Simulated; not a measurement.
Consider the ligand exchange at the Si–C bond: `O[SiH2]C[SiH2]F` + PH₃ → `F[SiH2]P` + `C[SiH2]O`.

Program: an electronic-structure code. Geometries: PBE0-D4/def2-TZVP. ΔE: electronic, gas phase. CCSD(T)/CBS is the MP2 limit (def2-TZVPP, def2-QZVPP) plus CCSD(T) − MP2 in def2-TZVPP, frozen cores. This one scheme is used for every species. DFT in def2-TZVPP. B3LYP here is the variant with VWN-RPA as its local correlation; programs differ in this. One conformer a species, not always the lowest.

```
             level  ΔE (kJ/mol)  difference from CCSD(T)/CBS
            PBE-D4        -14.3                         -8.6
         r2SCAN-D4        -10.0                         -4.3
           PBE0-D4        -11.4                         -5.7
          B3LYP-D4         -7.3                         -1.6
           ωB97X-V         -5.9                         -0.2
           ωB97M-V         -3.4                          2.3
            B2PLYP         -7.5                         -1.8
               PBE        -16.7                        -11.0
            r2SCAN        -10.9                         -5.2
              PBE0        -13.6                         -7.9
             B3LYP        -10.9                         -5.2
     HF/def2-TZVPP         -3.2                          2.5
    MP2/def2-TZVPP         -2.6                          3.1
SCS-MP2/def2-TZVPP         -1.7                          4.0
   CCSD/def2-TZVPP         -2.5                          3.2
CCSD(T)/def2-TZVPP         -3.0                          2.7
     HF/def2-QZVPP         -3.2                          2.5
    MP2/def2-QZVPP         -4.1                          1.6
SCS-MP2/def2-QZVPP         -3.3                          2.4
      HF/CBS(def2)         -3.2                          2.5
     MP2/CBS(def2)         -5.3                          0.4
    CCSD/CBS(def2)         -5.2                          0.5
       CCSD(T)/CBS         -5.7                            0
```

Largest T1 diagnostic among the species: 0.013.

The D4 term adds +3.6 kJ/mol with B3LYP and +2.2 kJ/mol with PBE0; it sums over pairs of atoms, weighted by their polarisabilities, and B3LYP, whose exchange is more repulsive, gets the larger term. From PBE to PBE0 (25 % exact exchange), in def2-TZVPP and without D4, ΔE moves by +3.1 kJ/mol.

CCSD(T)/CBS has its own doubt, a few kJ/mol and more with outer-core shells, so smaller differences from it don't rank the levels.

Wall times of runs on species here (4 to 12 atoms): PBE0-D4/def2-TZVPP single point (4 runs), 0.65 to 3.5 s each on 2 to 4 threads; B3LYP-D4/def2-TZVPP single point (4 runs), 0.85 to 5.5 s each on 2 to 4 threads; wB97X-V/def2-TZVPP single point (4 runs), 2 to 9 s each on 2 to 4 threads; CCSD(T)/def2-QZVPP single point (2 runs), 10 to 12 s each on 2 threads, plus one NVIDIA H100 GPU for one of the runs; PBE0-D4/def2-TZVP relaxation (4 runs), 2.5 to 56 s each on 2 to 4 threads; PBE0-D4/def2-TZVP vibrational analysis (3 runs), 8.5 s to 2.1 min each on 2 threads. The processor was Arm Neoverse V1 (where recorded). Some hosts and some GPUs were shared, so the times are rough. The program was a development build.
